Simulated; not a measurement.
Basis-set series for C₆H₃FHf (`C#[C][Hf]([F])([C]#C)[C]#C`). Total charge 0; spin multiplicity 1. Hf takes the def2 core potential. The geometry is a stationary point of PBE0-D4/def2-TZVP.

```tsv
atom	x (Å)	y (Å)	z (Å)
C1	2.702	0.601	-1.636
C2	1.564	0.386	-1.265
Hf3	-0.459	-0.001	-0.581
F4	-1.628	-0.004	-2.062
C5	-0.540	-1.935	0.400
C6	-0.576	-3.014	0.958
C7	-1.068	1.550	0.810
C8	-1.400	2.414	1.597
H9	3.701	0.790	-1.959
H10	-0.607	-3.961	1.450
H11	-1.689	3.173	2.289
```

```json
{"functional": "PBE0-D4", "basis": "def2-SVP", "functions": "145", "energy (Eh)": "-377.56422", "HOMO (eV)": "-8.24", "LUMO (eV)": "-2.25"}
{"functional": "PBE0-D4", "basis": "def2-QZVPP", "functions": "570", "energy (Eh)": "-377.98066", "HOMO (eV)": "-8.28", "LUMO (eV)": "-2.30"}
{"functional": "ωB97M-V", "basis": "def2-SVP", "functions": "145", "energy (Eh)": "-377.76891", "HOMO (eV)": "-10.43", "LUMO (eV)": "-0.23"}
{"functional": "ωB97M-V", "basis": "def2-QZVPP", "functions": "570", "energy (Eh)": "-378.19771", "HOMO (eV)": "-10.48", "LUMO (eV)": "-0.31"}
```

Q: Give the rows for def2-TZVPP. (An estimate is asked.)

A: the program gave:
```
functional       basis  functions  energy (Eh)  HOMO (eV)  LUMO (eV)
   PBE0-D4  def2-TZVPP        315   -377.96263      -8.27      -2.28
   ωB97M-V  def2-TZVPP        315   -378.18167     -10.46      -0.28
```

Wall-clock times of runs on this molecule (11 atoms): PBE0-D4/def2-SVP single point, 2.2 s; wB97M-V/def2-SVP single point, 9.5 s; B97M-V/def2-TZVPP single point, 18 s; wB97M-V/def2-TZVPP single point, 23 s; wB97M-V/def2-QZVPP single point, 43 s; PBE0-D4/def2-TZVP vibrational analysis, 6.1 min. They ran on 4 threads of Arm Neoverse V1. The hosts were shared, and the program was a development build.
